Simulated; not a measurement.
Shift of the 1s eigenvalue on ionisation to the NIST ground configuration of the next ion, ion minus parent (eV) across the periodic table, neutral atoms in their NIST ground configurations, period by period with the f blocks last; some elements are not shown. Calculated with a radial shooting solver on a logarithmic mesh with Libxc functionals: Dirac Kohn-Sham, LDA (Slater exchange, Perdew-Wang correlation), spin-unpolarised, spherical densities, finite nucleus; open shells are shared between the two j in proportion to 2j + 1; Fermi nuclear charge, rms radius of each element as measured or else 0.836 A^(1/3) + 0.57 fm.

He -22.87
Li -8.48  Be -11.48  B -13.06  C -15.02  N -16.95  O -18.85  F -20.72  Ne -22.57
Mg -9.25  Al -8.52  Si -9.70  P -10.85  S -11.97  Cl -13.08  Ar -14.17
K -6.23  Ca -7.10  Sc -7.20  Ti -7.47  V -3.17  Cr -7.12  Mn -8.37  Fe -8.67  Co -3.39  Ni -3.44  Cu -8.70  Zn -9.80  Ga -8.43  Ge -9.17  As -9.92  Se -10.66  Br -11.38  Kr -12.09
Rb -5.86  Sr -6.51  Zr -6.83  Nb -6.52  Mo -6.85  Tc -7.68  Ru -7.46  Rh -7.74  Pd -11.35  Ag -8.26  Cd -8.93  In -7.61  Sn -8.13  Sb -8.66  Te -9.19  I -9.71  Xe -10.22
Cs -5.32  Ba -5.83  Lu -8.90  Hf -9.35  Ta -7.35  W -7.62  Re -7.89  Os -8.16  Ir -8.42  Pt -8.31  Au -8.57  Hg -9.16  Tl -7.45  Pb -7.86  Bi -8.29  Po -8.73  At -9.15  Rn -9.56
Fr -5.37  Ra -5.80  Lr -5.56  Rf -8.45  Db -8.84  Sg -9.23  Bh -9.61  Hs -9.98
La -3.93  Ce -4.02  Pr -5.90  Nd -6.01  Pm -6.11  Sm -6.20  Eu -6.29  Gd -6.47  Tb -6.46  Dy -6.54  Ho -6.61  Er -6.69  Tm -6.76  Yb -6.83
Ac -7.17  Th -7.54  Pa -7.28  U -7.40  Np -6.25  Pu -6.19  Am -6.33  Cm -7.80  Bk -6.57  Cf -6.68  Es -6.79  Fm -6.89  Md -6.99  No -7.09

Run times: 210 timed runs behind this took 0.02 to 3.5 s of wall time each (median 0.11 s), on one thread (processor not recorded).
